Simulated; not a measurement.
Nudged elastic band run: ClH5N2Si

Input file:

```yaml
crystal:
  periodic: [false, false, false]
  atoms:
    - { symbol: "N", position_ang: [-0.501934, 1.302913, -0.396251] }
    - { symbol: Si, position_ang: [0.361304, -0.159887, -0.343049] }
    - { symbol: "N", position_ang: [0.060309, -0.891477, 1.159146] }
    - { symbol: Cl, position_ang: [-0.307323, -1.19384, -2.022305] }
    - { symbol: H, position_ang: [-0.802892, 1.712169, -1.25954] }
    - { symbol: H, position_ang: [-0.427802, 1.970603, 0.348089] }
    - { symbol: H, position_ang: [1.823335, -0.136661, -0.495948] }
    - { symbol: H, position_ang: [0.673669, -1.601649, 1.513786] }
    - { symbol: H, position_ang: [-0.878666, -1.00218, 1.496072] }
basis:
  gaussian: { orbitals: "6-31G*" }
hamiltonian:
  xc: { name: BHLYP }
  dispersion: d4
neb:
  order_check: false
  images: 7
  f_tol: 0.05
  max_iterations: 56
  initial_path: idpp
  final_atoms:
    - { symbol: "N", position_ang: [-0.50251541, 1.30185434, -0.39486198] }
    - { symbol: Si, position_ang: [0.36220183, -0.16021032, -0.34321645] }
    - { symbol: "N", position_ang: [0.06165597, -0.89125003, 1.15912476] }
    - { symbol: Cl, position_ang: [-0.30730242, -1.1952994, -2.02142668] }
    - { symbol: H, position_ang: [-0.42751277, 1.97105507, 0.3481729] }
    - { symbol: H, position_ang: [-0.80320183, 1.71021556, -1.25872079] }
    - { symbol: H, position_ang: [1.82350021, -0.13425214, -0.49747691] }
    - { symbol: H, position_ang: [0.67167468, -1.60388957, 1.51447842] }
    - { symbol: H, position_ang: [-0.87850026, -0.99823251, 1.49392672] }
```

Launched with:

```bash
$ dft run input.yaml --threads 1 --pin off --max-ram 2048MiB --backend cpu --events-out ev --progress --plain --runs-dir out
```

Output, in part (warnings, iteration lines, the closing report on the highest movable image, with atoms numbered from 0):

```
NEB end point (image 0): max|allowed force component| = 1.103e-2 eV/Å (the criterion of neb.relax_end_points is 1.000e-2)
NEB end point (image 8): max|allowed force component| = 8.476e-3 eV/Å (the criterion of neb.relax_end_points is 1.000e-2)
NEB iter   1: max|band force component| = 9.502e-1 eV/Å  barrier→ = 0.2936 eV  barrier← = 0.2936 eV  Δτ_max = 0.1503 Å  (222 SCF iters)
NEB iter   2: max|band force component| = 3.494e-1 eV/Å  barrier→ = 0.1793 eV  barrier← = 0.1793 eV  CI = image 4  Δτ_max = 0.1288 Å  (206 SCF iters)
NEB iter   3: max|band force component| = 2.126e-1 eV/Å  barrier→ = 0.1520 eV  barrier← = 0.1520 eV  CI = image 4  Δτ_max = 0.0693 Å  (204 SCF iters)
NEB iter   4: max|band force component| = 1.959e-1 eV/Å  barrier→ = 0.1387 eV  barrier← = 0.1387 eV  CI = image 4  Δτ_max = 0.2000 Å  (202 SCF iters)
NEB iter   5: max|band force component| = 4.873e-1 eV/Å  barrier→ = 0.1299 eV  barrier← = 0.1299 eV  CI = image 3  Δτ_max = 0.0998 Å  (200 SCF iters)
NEB iter   6: max|band force component| = 1.819e-1 eV/Å  barrier→ = 0.1247 eV  barrier← = 0.1247 eV  CI = image 3  Δτ_max = 0.1870 Å  (203 SCF iters)
NEB iter   7: max|band force component| = 3.074e-1 eV/Å  barrier→ = 0.1227 eV  barrier← = 0.1227 eV  CI = image 3  Δτ_max = 0.0782 Å  (207 SCF iters)
NEB iter   8: max|band force component| = 2.002e-1 eV/Å  barrier→ = 0.1205 eV  barrier← = 0.1205 eV  CI = image 3  Δτ_max = 0.0942 Å  (202 SCF iters)
NEB iter   9: max|band force component| = 1.056e-1 eV/Å  barrier→ = 0.1192 eV  barrier← = 0.1192 eV  CI = image 3  Δτ_max = 0.0361 Å  (205 SCF iters)
NEB iter  10: max|band force component| = 7.330e-2 eV/Å  barrier→ = 0.1191 eV  barrier← = 0.1191 eV  CI = image 3  Δτ_max = 0.0703 Å  (192 SCF iters)
NEB iter  11: max|band force component| = 1.411e-1 eV/Å  barrier→ = 0.1191 eV  barrier← = 0.1191 eV  CI = image 3  Δτ_max = 0.0196 Å  (179 SCF iters)
NEB iter  12: max|band force component| = 4.958e-2 eV/Å  barrier→ = 0.1191 eV  barrier← = 0.1191 eV  CI = image 3  Δτ_max = 0.0000 Å  (342 SCF iters)
Total energy: -23462.10807503 eV, -862.2165685695 hartree
Atom 0 at    -0.359534     1.362252    -0.422400 Å, force    -0.000940    -0.000239     0.000616 eV/Å
Atom 1 at     0.342536    -0.189602    -0.381290 Å, force     0.001328    -0.001363     0.000785 eV/Å
Atom 2 at     0.316944    -0.739924     1.231152 Å, force    -0.002332    -0.000299    -0.001331 eV/Å
Atom 3 at    -0.654561    -1.518574    -1.662249 Å, force    -0.000150     0.000666     0.000068 eV/Å
Atom 4 at    -0.438463     1.846422    -1.297998 Å, force    -0.000118    -0.000048    -0.000077 eV/Å
Atom 5 at    -1.135623     1.581963     0.175006 Å, force     0.000160     0.000671    -0.000650 eV/Å
Atom 6 at     1.704722    -0.173445    -0.918237 Å, force     0.000201    -0.000050     0.000221 eV/Å
Atom 7 at     0.684630    -1.648064     1.449058 Å, force     0.000980     0.000344    -0.000248 eV/Å
Atom 8 at    -0.460651    -0.521036     1.826958 Å, force     0.000870     0.000319     0.000616 eV/Å
Dipole moment:    -0.160982     0.244948     0.376339 e Å
```

The forces met the threshold. The profile has 2 maxima (images 3, 6) with wells between them (image 5): this band takes more than one step, which may be the mechanism or a detour left from its start path. A vibrational analysis at the climbing image gives one clearly imaginary mode, 250i cm⁻¹: a first-order saddle point.

Final band (atoms are numbered from 1 in the order of the input):

```tsv
image	path coordinate (Å)	energy (kcal/mol)	dihedral H6–N1–Si2–Cl4 (°)
0	0.00	0.0	175
1	0.44	0.8	141
2	0.88	2.2	108
3	1.32	2.7	86
4	1.94	1.6	71
5	2.57	1.5	41
6	3.19	2.2	19
7	3.82	1.1	-5
8	4.44	0.0	-30
```

Run time: 5.2 min on 1 thread of Arm Neoverse V1, on a shared host, peak memory 0.17 GiB.
